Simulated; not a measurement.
Species: Co3+. Configuration: [Ne] 3s1.5 3p6 3d6 4p0.5 (fractional occupations, a model configuration). Method: scalar-relativistic Kohn-Sham, PBEsol, spin-polarised, spherical densities, finite nucleus; open shells are filled with parallel spins first; Fermi nuclear charge, rms radius 3.7875 fm; computed with a radial shooting solver on a logarithmic mesh with Libxc functionals.

X-ray form factor f0, the Fourier transform of the density (f0(0) = 24):

sin(theta)/lambda (1/angstrom)  f0 (electrons)
0.05                                    23.719
0.1                                     22.936
0.15                                    21.789
0.2                                     20.426
0.25                                    18.961
0.3                                     17.474
0.4                                     14.650
0.5                                     12.249
0.6                                     10.375
0.8                                      8.005
1                                        6.753
1.25                                     5.761
1.5                                      4.913
2                                        3.408

Timing: the calculation behind this took 0.13 s on one thread (processor not recorded).
